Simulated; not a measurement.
Species: nanodot Si35H35(phenyl), monohydride site nearest the centre (charge 0, multiplicity 1).

The numbers are results of PBE-D3(BJ)/def2-SVP, not measurements. No frequencies were computed at this level.

Input:
```yaml
crystal:
  periodic: [false, false, false]
  atoms:
    - { symbol: Si, position_ang: [0.614344, 0.602517, -0.293602] }
    - { symbol: Si, position_ang: [-0.764936, -0.759758, 1.081382] }
    - { symbol: Si, position_ang: [-0.755105, 1.99736, -1.602517] }
    - { symbol: Si, position_ang: [1.943379, -0.735345, -1.59511] }
    - { symbol: Si, position_ang: [1.944989, 1.926889, 1.112729] }
    - { symbol: Si, position_ang: [-2.099219, -2.078009, -0.272456] }
    - { symbol: Si, position_ang: [-2.112501, 0.562164, -3.006526] }
    - { symbol: Si, position_ang: [-2.100766, 0.613359, 2.425111] }
    - { symbol: Si, position_ang: [-2.105179, 3.322472, -0.251759] }
    - { symbol: Si, position_ang: [0.583262, -2.157233, -3.000577] }
    - { symbol: Si, position_ang: [0.602852, -2.115426, 2.4173] }
    - { symbol: Si, position_ang: [0.578936, 3.328052, -2.972262] }
    - { symbol: Si, position_ang: [0.609528, 3.245983, 2.450898] }
    - { symbol: Si, position_ang: [3.312828, -2.105738, -0.273306] }
    - { symbol: Si, position_ang: [3.335623, 0.602022, -2.945309] }
    - { symbol: Si, position_ang: [3.277568, 0.564526, 2.471762] }
    - { symbol: Si, position_ang: [3.295683, 3.318406, -0.25994] }
    - { symbol: Si, position_ang: [-3.466168, -0.746433, -1.615707] }
    - { symbol: Si, position_ang: [-3.460007, 1.956479, 1.091916] }
    - { symbol: Si, position_ang: [-0.74091, -3.473663, -1.608778] }
    - { symbol: Si, position_ang: [-0.76033, -0.75008, -4.38142] }
    - { symbol: Si, position_ang: [-0.765038, 1.954591, 3.790108] }
    - { symbol: Si, position_ang: [-0.777009, 4.688436, 1.111226] }
    - { symbol: Si, position_ang: [1.940901, -3.493378, 1.135953] }
    - { symbol: Si, position_ang: [1.953103, -0.747943, 3.816648] }
    - { symbol: Si, position_ang: [1.961522, 1.96635, -4.31511] }
    - { symbol: Si, position_ang: [1.973919, 4.704948, -1.607244] }
    - { symbol: Si, position_ang: [4.693924, -0.765978, 1.093617] }
    - { symbol: Si, position_ang: [4.659292, 1.963737, -1.609995] }
    - { symbol: Si, position_ang: [-4.815312, 0.599537, -0.259153] }
    - { symbol: Si, position_ang: [0.613845, -4.82487, -0.268432] }
    - { symbol: Si, position_ang: [0.614622, 0.575143, -5.699039] }
    - { symbol: Si, position_ang: [0.629778, 0.589974, 5.172523] }
    - { symbol: Si, position_ang: [0.555192, 6.0263, -0.228856] }
    - { symbol: Si, position_ang: [6.04182, 0.613937, -0.261204] }
    - { symbol: H, position_ang: [-2.933168, 1.47535, -3.840805] }
    - { symbol: H, position_ang: [-2.981425, -0.219427, 3.289992] }
    - { symbol: H, position_ang: [-2.960534, 4.159701, -1.093814] }
    - { symbol: H, position_ang: [1.431115, -2.926338, -3.795983] }
    - { symbol: H, position_ang: [-0.237826, -2.947873, 3.330713] }
    - { symbol: H, position_ang: [-0.179763, 4.136472, -3.849664] }
    - { symbol: H, position_ang: [1.437976, 4.151945, 3.337236] }
    - { symbol: H, position_ang: [4.160436, -2.967333, -1.120344] }
    - { symbol: H, position_ang: [4.145505, -0.246081, -3.833885] }
    - { symbol: H, position_ang: [4.173831, 1.437567, 3.283759] }
    - { symbol: H, position_ang: [4.167988, 4.18341, 0.570635] }
    - { symbol: H, position_ang: [-4.328455, -1.59674, -2.489523] }
    - { symbol: H, position_ang: [-4.310901, 2.769756, 1.954389] }
    - { symbol: H, position_ang: [-1.583973, -4.288359, -2.455477] }
    - { symbol: H, position_ang: [-1.581601, -1.61638, -5.190326] }
    - { symbol: H, position_ang: [-1.652851, 2.801658, 4.65162] }
    - { symbol: H, position_ang: [-1.645714, 5.535965, 1.900778] }
    - { symbol: H, position_ang: [2.792877, -4.33358, 1.945897] }
    - { symbol: H, position_ang: [2.77841, -1.571266, 4.652118] }
    - { symbol: H, position_ang: [2.785231, 2.783503, -5.190616] }
    - { symbol: H, position_ang: [2.814029, 5.502823, -2.465748] }
    - { symbol: H, position_ang: [5.533759, -1.568411, 1.93808] }
    - { symbol: H, position_ang: [5.513076, 2.79026, -2.456772] }
    - { symbol: H, position_ang: [-5.700432, 1.455919, -1.108974] }
    - { symbol: H, position_ang: [-5.678888, -0.253619, 0.585336] }
    - { symbol: H, position_ang: [1.430884, -5.639201, -1.112051] }
    - { symbol: H, position_ang: [-0.216025, -5.650859, 0.574952] }
    - { symbol: H, position_ang: [1.417363, -0.289953, -6.560117] }
    - { symbol: H, position_ang: [-0.221714, 1.42537, -6.529037] }
    - { symbol: H, position_ang: [1.411206, 1.456564, 6.001963] }
    - { symbol: H, position_ang: [-0.231884, -0.222604, 6.003999] }
    - { symbol: H, position_ang: [1.441201, 6.86533, 0.587323] }
    - { symbol: H, position_ang: [-0.243386, 6.878318, -1.104167] }
    - { symbol: H, position_ang: [6.865831, 1.418205, 0.597848] }
    - { symbol: H, position_ang: [6.840334, -0.266115, -1.104282] }
    - { symbol: C, position_ang: [-3.18777, -3.195588, 0.780726] }
    - { symbol: C, position_ang: [-3.465595, -4.506448, 0.444587] }
    - { symbol: C, position_ang: [-4.304221, -5.32761, 1.263283] }
    - { symbol: C, position_ang: [-4.853974, -4.820765, 2.429767] }
    - { symbol: C, position_ang: [-4.550493, -3.540025, 2.824562] }
    - { symbol: C, position_ang: [-3.746328, -2.683318, 2.025769] }
    - { symbol: H, position_ang: [-3.102567, -4.979782, -0.49576] }
    - { symbol: H, position_ang: [-4.539481, -6.363592, 0.92831] }
    - { symbol: H, position_ang: [-5.442439, -5.459185, 3.039084] }
    - { symbol: H, position_ang: [-4.934011, -3.129314, 3.752487] }
    - { symbol: H, position_ang: [-3.507546, -1.698283, 2.333496] }
basis:
  gaussian: { orbitals: def2-svp }
hamiltonian:
  xc: pbe
  dispersion: d3bj
relax:
  max_steps: 150
  f_tol: 0.02
scf:
  lower_state_search: "off"
```

Output:

```
[...]
mean field evaluation 8: about -282364.5150 eV, gradient 1.3e0 eV
mean field evaluation 16: about -282363.4155 eV, gradient 1.0e-1 eV
mean field evaluation 32: about -282363.4155 eV, gradient 4.2e-6 eV
mean field -282363.41554876 eV, -10376.6641286197 hartree, gradient 4.2e-6 eV, S^2 0.000000; 0 other end points of the search recorded, 0 dependent functions left out
reference -282363.41565822 eV, -10376.6641326424 hartree; 283, 283 occupied and 631, 631 virtual orbitals, 10128 factors
relax step   1: F+E_penalty+E_count = -282370.44525806 eV  Δ(F+E_penalty+E_count) = +0.000e0 eV  max|allowed force component| = 2.795e0 eV/Å  Δτ_max = 0.0000 Å  (29 SCF iters, accepted)
these checks for a lower state are left out or cut short: stability, starts, cluster_reference, orbital_swaps, neighbouring_geometries, increment
10128 factors; their error is unknown
mean field -282364.90136809 eV, -10376.7187314728 hartree, gradient 9.8e-7 eV, S^2 0.000000; 0 other end points of the search recorded, 0 dependent functions left out
reference -282364.90147925 eV, -10376.7187355579 hartree; 283, 283 occupied and 631, 631 virtual orbitals, 10128 factors
relax step   2: F+E_penalty+E_count = -282371.86605767 eV  Δ(F+E_penalty+E_count) = -1.421e0 eV  max|allowed force component| = 9.762e-1 eV/Å  Δτ_max = 0.1866 Å  (25 SCF iters, accepted)
these checks for a lower state are left out or cut short: stability, starts, cluster_reference, orbital_swaps, neighbouring_geometries, increment
10128 factors; their error is unknown
mean field -282365.07674980 eV, -10376.7251766318 hartree, gradient 3.3e-6 eV, S^2 0.000000; 0 other end points of the search recorded, 0 dependent functions left out
reference -282365.07686161 eV, -10376.7251807410 hartree; 283, 283 occupied and 631, 631 virtual orbitals, 10128 factors
relax step   3: F+E_penalty+E_count = -282372.04252791 eV  Δ(F+E_penalty+E_count) = -1.765e-1 eV  max|allowed force component| = 2.443e-1 eV/Å  Δτ_max = 0.1881 Å  (21 SCF iters, accepted)
these checks for a lower state are left out or cut short: stability, starts, cluster_reference, orbital_swaps, neighbouring_geometries, increment
10128 factors; their error is unknown
mean field -282365.09773297 eV, -10376.7259477491 hartree, gradient 3.7e-6 eV, S^2 0.000000; 0 other end points of the search recorded, 0 dependent functions left out
reference -282365.09784479 eV, -10376.7259518587 hartree; 283, 283 occupied and 631, 631 virtual orbitals, 10128 factors
relax step   4: F+E_penalty+E_count = -282372.05814315 eV  Δ(F+E_penalty+E_count) = -1.562e-2 eV  max|allowed force component| = 8.662e-2 eV/Å  Δτ_max = 0.1011 Å  (21 SCF iters, accepted)
these checks for a lower state are left out or cut short: stability, starts, cluster_reference, orbital_swaps, neighbouring_geometries, increment
10128 factors; their error is unknown
mean field -282365.11068920 eV, -10376.7264238820 hartree, gradient 3.8e-6 eV, S^2 0.000000; 0 other end points of the search recorded, 0 dependent functions left out
reference -282365.11080105 eV, -10376.7264279925 hartree; 283, 283 occupied and 631, 631 virtual orbitals, 10128 factors
relax step   5: F+E_penalty+E_count = -282372.06872864 eV  Δ(F+E_penalty+E_count) = -1.059e-2 eV  max|allowed force component| = 1.949e-2 eV/Å  Δτ_max = 0.0647 Å  (21 SCF iters, accepted)
these checks for a lower state are left out or cut short: stability, starts, cluster_reference, orbital_swaps, neighbouring_geometries, increment
10128 factors; their error is unknown
mean field evaluation 64: about -282366.2477 eV, gradient 1.1e0 eV
mean field -282365.11223997 eV, -10376.7264808718 hartree, gradient 3.6e-6 eV, S^2 0.000000; 0 other end points of the search recorded, 0 dependent functions left out
reference -282365.11235183 eV, -10376.7264849825 hartree; 283, 283 occupied and 631, 631 virtual orbitals, 10128 factors
relax step   6: F+E_penalty+E_count = -282372.06951596 eV  Δ(F+E_penalty+E_count) = -7.873e-4 eV  max|allowed force component| = 1.323e-2 eV/Å  Δτ_max = 0.0223 Å  (23 SCF iters, accepted)
these checks for a lower state are left out or cut short: stability, starts, cluster_reference, orbital_swaps, neighbouring_geometries, increment
10128 factors; their error is unknown
mean field -282365.11289580 eV, -10376.7265049728 hartree, gradient 3.6e-6 eV, S^2 0.000000; 0 other end points of the search recorded, 0 dependent functions left out
reference -282365.11300765 eV, -10376.7265090835 hartree; 283, 283 occupied and 631, 631 virtual orbitals, 10128 factors
relax step   7: F+E_penalty+E_count = -282372.06993586 eV  Δ(F+E_penalty+E_count) = -4.199e-4 eV  max|allowed force component| = 8.337e-3 eV/Å  Δτ_max = 0.0292 Å  (22 SCF iters, accepted)
these checks for a lower state are left out or cut short: stability, starts, cluster_reference, orbital_swaps, neighbouring_geometries, increment
10128 factors; their error is unknown
mean field -282365.11290222 eV, -10376.7265052090 hartree, gradient 3.5e-6 eV, S^2 0.000000; 0 other end points of the search recorded, 0 dependent functions left out
reference -282365.11301407 eV, -10376.7265093192 hartree; 283, 283 occupied and 631, 631 virtual orbitals, 10128 factors
relax step   8: F+E_penalty+E_count = -282372.07019064 eV  Δ(F+E_penalty+E_count) = -2.548e-4 eV  max|allowed force component| = 8.401e-3 eV/Å  Δτ_max = 0.0309 Å  (22 SCF iters, accepted)
Total energy: -282372.07030249 eV, -10376.9821849528 hartree
Atom 0 at     0.578335     0.606945    -0.244342 Å, force     0.001052    -0.000766    -0.000248 eV/Å
Atom 1 at    -0.789831    -0.741057     1.120351 Å, force     0.003617     0.002220     0.000597 eV/Å
Atom 2 at    -0.756470     1.970663    -1.613051 Å, force    -0.002166     0.000778    -0.001042 eV/Å
Atom 3 at     1.944087    -0.742076    -1.598427 Å, force     0.000687     0.001010     0.000249 eV/Å
Atom 4 at     1.959186     1.966871     1.084816 Å, force     0.001074     0.000828     0.001179 eV/Å
Atom 5 at    -2.136595    -2.126828    -0.239876 Å, force    -0.000636    -0.000421     0.000001 eV/Å
Atom 6 at    -2.126407     0.608967    -2.957570 Å, force    -0.001357     0.000225     0.000923 eV/Å
Atom 7 at    -2.078735     0.698968     2.477479 Å, force    -0.000665    -0.004068     0.001864 eV/Å
Atom 8 at    -2.099019     3.350538    -0.259162 Å, force    -0.001005    -0.000577     0.002086 eV/Å
Atom 9 at     0.591992    -2.087129    -2.971659 Å, force     0.000496     0.000324    -0.000616 eV/Å
Atom 10 at     0.576186    -2.089362     2.481673 Å, force     0.000196    -0.001022    -0.002046 eV/Å
Atom 11 at     0.614975     3.312400    -2.978140 Å, force    -0.000058     0.000134     0.001310 eV/Å
Atom 12 at     0.641935     3.377353     2.430144 Å, force     0.000400     0.000278    -0.003642 eV/Å
Atom 13 at     3.285722    -2.112354    -0.232726 Å, force    -0.000441     0.000453    -0.001811 eV/Å
Atom 14 at     3.309938     0.601867    -2.965761 Å, force    -0.000221    -0.001458    -0.000402 eV/Å
Atom 15 at     3.308486     0.605913     2.452431 Å, force    -0.000716    -0.000045     0.000190 eV/Å
Atom 16 at     3.326326     3.309604    -0.283294 Å, force    -0.000889     0.000030     0.001201 eV/Å
Atom 17 at    -3.487967    -0.742077    -1.586042 Å, force     0.001931    -0.000195    -0.003087 eV/Å
Atom 18 at    -3.474789     2.010327     1.107125 Å, force     0.001874     0.003715    -0.001076 eV/Å
Atom 19 at    -0.753743    -3.453292    -1.615314 Å, force    -0.001841     0.000238     0.003252 eV/Å
Atom 20 at    -0.772183    -0.737847    -4.338689 Å, force    -0.001276     0.000810     0.000359 eV/Å
Atom 21 at    -0.701062     2.049287     3.828601 Å, force    -0.001267    -0.001819     0.002179 eV/Å
Atom 22 at    -0.726937     4.731637     1.071001 Å, force    -0.000315     0.001307    -0.000658 eV/Å
Atom 23 at     1.917862    -3.472130     1.123301 Å, force    -0.002212     0.000513     0.004329 eV/Å
Atom 24 at     1.944676    -0.729073     3.835601 Å, force    -0.000076    -0.001088    -0.000912 eV/Å
Atom 25 at     1.959888     1.949320    -4.350052 Å, force     0.001017    -0.000587     0.000232 eV/Å
Atom 26 at     1.979329     4.689085    -1.638850 Å, force     0.000336    -0.000511    -0.000074 eV/Å
Atom 27 at     4.676022    -0.758933     1.103677 Å, force     0.000409     0.000380     0.001918 eV/Å
Atom 28 at     4.701839     1.946903    -1.624105 Å, force    -0.000145    -0.000650    -0.001504 eV/Å
Atom 29 at    -4.841180     0.618756    -0.218320 Å, force    -0.001721     0.000249     0.000948 eV/Å
Atom 30 at     0.570918    -4.838865    -0.244316 Å, force     0.002220     0.000890    -0.001417 eV/Å
Atom 31 at     0.588533     0.605420    -5.715319 Å, force    -0.000523    -0.001891    -0.000781 eV/Å
Atom 32 at     0.618980     0.661014     5.200485 Å, force    -0.000139    -0.000182    -0.001058 eV/Å
Atom 33 at     0.631524     6.082972    -0.300232 Å, force     0.000297    -0.000946     0.000204 eV/Å
Atom 34 at     6.054061     0.581432    -0.259942 Å, force     0.000315    -0.000080     0.000569 eV/Å
Atom 35 at    -2.990076     1.504564    -3.817330 Å, force     0.000494     0.000209    -0.000509 eV/Å
Atom 36 at    -2.935073    -0.124443     3.413296 Å, force    -0.000572    -0.002843    -0.002193 eV/Å
Atom 37 at    -2.955932     4.212153    -1.159089 Å, force    -0.001319    -0.000424    -0.000160 eV/Å
Atom 38 at     1.488391    -2.945888    -3.834864 Å, force     0.000017    -0.000365    -0.000620 eV/Å
Atom 39 at    -0.315291    -2.942538     3.354696 Å, force     0.000920     0.000364     0.000739 eV/Å
Atom 40 at    -0.281144     4.172477    -3.840745 Å, force     0.000754     0.000757    -0.000664 eV/Å
Atom 41 at     1.562524     4.248655     3.254438 Å, force    -0.001290    -0.001108     0.000988 eV/Å
Atom 42 at     4.136457    -2.985611    -1.127553 Å, force    -0.000188     0.000355     0.000199 eV/Å
Atom 43 at     4.156393    -0.315224    -3.819791 Å, force     0.000354     0.000488    -0.000074 eV/Å
Atom 44 at     4.173284     1.502645     3.309731 Å, force    -0.000213     0.000159    -0.000085 eV/Å
Atom 45 at     4.182995     4.167649     0.620509 Å, force     0.000860     0.000347    -0.000770 eV/Å
Atom 46 at    -4.359679    -1.615203    -2.461154 Å, force     0.000212    -0.000357     0.000313 eV/Å
Atom 47 at    -4.327306     2.903273     1.980827 Å, force     0.000233    -0.000405     0.000234 eV/Å
Atom 48 at    -1.632078    -4.300218    -2.511526 Å, force    -0.000188    -0.000788     0.000830 eV/Å
Atom 49 at    -1.654208    -1.628194    -5.185147 Å, force    -0.000048    -0.000986     0.000426 eV/Å
Atom 50 at    -1.587970     2.934358     4.675779 Å, force     0.000677    -0.000676    -0.000823 eV/Å
Atom 51 at    -1.600422     5.593939     1.954609 Å, force     0.000580    -0.000104     0.000900 eV/Å
Atom 52 at     2.799893    -4.324876     2.007823 Å, force     0.000852    -0.000097    -0.000565 eV/Å
Atom 53 at     2.826075    -1.610198     4.692479 Å, force    -0.000049     0.000466     0.000558 eV/Å
Atom 54 at     2.847305     2.829007    -5.201953 Å, force     0.000005     0.000270    -0.000261 eV/Å
Atom 55 at     2.868202     5.522838    -2.534342 Å, force     0.000433     0.000005    -0.000160 eV/Å
Atom 56 at     5.523717    -1.641121     1.992717 Å, force     0.000230    -0.000020    -0.000389 eV/Å
Atom 57 at     5.561848     2.820010    -2.509978 Å, force    -0.000093     0.000064     0.000359 eV/Å
Atom 58 at    -5.744633     1.472533    -1.074984 Å, force    -0.001635    -0.001569     0.001308 eV/Å
Atom 59 at    -5.706881    -0.241273     0.670062 Å, force     0.001246     0.001737     0.000385 eV/Å
Atom 60 at     1.447814    -5.726983    -1.093685 Å, force     0.001223     0.002185    -0.001018 eV/Å
Atom 61 at    -0.309385    -5.718215     0.608747 Å, force    -0.001141    -0.002304    -0.000370 eV/Å
Atom 62 at     1.440983    -0.271355    -6.600290 Å, force    -0.000005     0.000426    -0.000505 eV/Å
Atom 63 at    -0.267296     1.480426    -6.598653 Å, force     0.000069     0.000513     0.000476 eV/Å
Atom 64 at     1.503005     1.500803     6.090172 Å, force     0.000521     0.000442     0.000413 eV/Å
Atom 65 at    -0.276292    -0.178468     6.079605 Å, force     0.000244     0.000243     0.000592 eV/Å
Atom 66 at     1.499150     6.971690     0.557590 Å, force    -0.000410     0.000579    -0.000027 eV/Å
Atom 67 at    -0.226214     6.961697    -1.178005 Å, force    -0.000391    -0.000477     0.000041 eV/Å
Atom 68 at     6.946064     1.440957     0.602707 Å, force     0.000261     0.000364    -0.000364 eV/Å
Atom 69 at     6.930988    -0.294006    -1.122025 Å, force     0.000204    -0.000512     0.000359 eV/Å
Atom 70 at    -3.218542    -3.282600     0.810120 Å, force    -0.003778     0.001778     0.000481 eV/Å
Atom 71 at    -3.447843    -4.617390     0.405389 Å, force    -0.001897    -0.001752     0.003801 eV/Å
Atom 72 at    -4.258933    -5.472454     1.167136 Å, force    -0.001618     0.004413     0.003587 eV/Å
Atom 73 at    -4.856400    -5.007756     2.349386 Å, force     0.003044     0.004004    -0.000947 eV/Å
Atom 74 at    -4.641041    -3.683751     2.764323 Å, force    -0.007132    -0.001654    -0.000636 eV/Å
Atom 75 at    -3.831341    -2.830069     2.000628 Å, force     0.008401    -0.004272     0.000264 eV/Å
Atom 76 at    -2.988065    -5.000223    -0.519897 Å, force     0.002206    -0.000816    -0.001447 eV/Å
Atom 77 at    -4.422890    -6.509189     0.835379 Å, force     0.000509     0.000254    -0.000085 eV/Å
Atom 78 at    -5.489810    -5.679104     2.949089 Å, force     0.000203     0.001074     0.000236 eV/Å
Atom 79 at    -5.104723    -3.311489     3.690809 Å, force    -0.000259    -0.002158    -0.002877 eV/Å
Atom 80 at    -3.668985    -1.797663     2.345708 Å, force    -0.000778     0.004117    -0.005156 eV/Å
Dipole moment:    -0.186904    -0.208934     0.123466 e Å
Checks for a lower state left out: stability, starts, cluster_reference, orbital_swaps, neighbouring_geometries, increment
```

Cost: roughly 50 core-minutes.
